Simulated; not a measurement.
La III, configuration [Xe] 5d0.75 6s0.25 (fractional occupations, a model configuration).

All-electron calculation, scalar-relativistic Kohn-Sham, XLYP, spin-unpolarised, spherical densities, point nucleus. Program: a radial shooting solver on a logarithmic mesh with Libxc functionals.

Energy parts (Ry):
| part | energy |
|---|---|
| total | -16988.0834 |
| kinetic | 17971.1538 |
| electron-nucleus | -41055.8857 |
| Hartree | 6504.9389 |
| exchange-correlation | -408.2904 |

Orbitals (lengths in bohr, moments of r in powers of bohr; <r^-3> diverges for s and p1/2; r(max) is where P^2 peaks; r(90%) holds 90 % of the orbital's charge):
orbital  occ.  eigenvalue (Ry)  <r^-3>   r(max)  r(90%)      <r^2>
1s          2        -2849.863       -  0.01607  0.0452  0.0008535
2s          2        -454.4906       -  0.09093   0.166    0.01362
2p          6        -407.4483    7491  0.07312   0.153    0.01084
3s          2        -97.96041       -   0.2604   0.419    0.09293
3p          6        -82.94254    1486   0.2548   0.424    0.09297
3d         10        -61.36452   203.9   0.2100   0.407    0.07971
4s          2        -20.54793       -   0.6081   0.940     0.4826
4p          6        -15.66439   317.4   0.6351    1.01     0.5460
4d         10         -8.60089   35.59   0.6714    1.15     0.6831
5s          2         -3.81945       -    1.405    2.22      2.696
5p          6         -2.59232   47.50    1.580    2.60      3.604
5d       0.75         -1.10538   2.926    2.139    3.94      7.813
6s       0.25         -1.02919       -    3.427    5.33      15.66

The highest occupied level is 6s at -14.003 eV. Summed over all electrons, <r^2> = 49.50 bohr^2, which gives a Langevin (diamagnetic) susceptibility term of -39.2 x 10^-6 cm^3/mol.

The calculation behind this took 0.15 s on one thread (processor not recorded).
